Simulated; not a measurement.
Question: Rg0.625+, 110.375 electrons, occupied as [Rn] 5f14 6d10 7s0.375 (fractional occupations, a model configuration). Calculated with a radial shooting solver on a logarithmic mesh with Libxc functionals: scalar-relativistic Kohn-Sham, PBE, spin-unpolarised, spherical densities, point nucleus. Some entries of the table are withheld. Estimate them.

orbital   occ.  eigenvalue (eV)  <1/r> (bohr^-1)  <r^2> (bohr^2)
1s           2        -188956.3            187.6             (1)
2s           2        -38306.73            44.08        0.002086
2p           6        -28729.84            30.99        0.002181
3s           2              (2)            15.64         0.01361
3p           6        -7678.247            12.12         0.01640
3d          10        -6146.483            10.92         0.01400
4s           2        -2903.851              (3)         0.06091
4p           6        -2080.332            5.501         0.07746
4d          10        -1497.362            4.923         0.08358
4f          14        -951.9037            4.565         0.07579
5s           2        -744.7701            3.213          0.2361
5p           6        -472.5595            2.612             (4)
5d          10        -261.5407            2.227          0.4114
6s           2              (5)              (6)          0.9981
5f          14         -68.3803            1.779          0.6218
6p           6         -61.4692            1.095           1.612
7s       0.375         -13.4083           0.5133           6.917
6d          10         -11.6190           0.7135           3.882

Answer: 
(1) 1s <r^2> (bohr^2): 0.0001430
(2) 3s eigenvalue (eV): -10230.46
(3) 4s <1/r> (bohr^-1): 6.814
(4) 5p <r^2> (bohr^2): 0.3189
(5) 6s eigenvalue (eV): -132.7742
(6) 6s <1/r> (bohr^-1): 1.446

Time and hardware: the calculation behind this took 0.22 s (wall time) on one thread (processor not recorded).
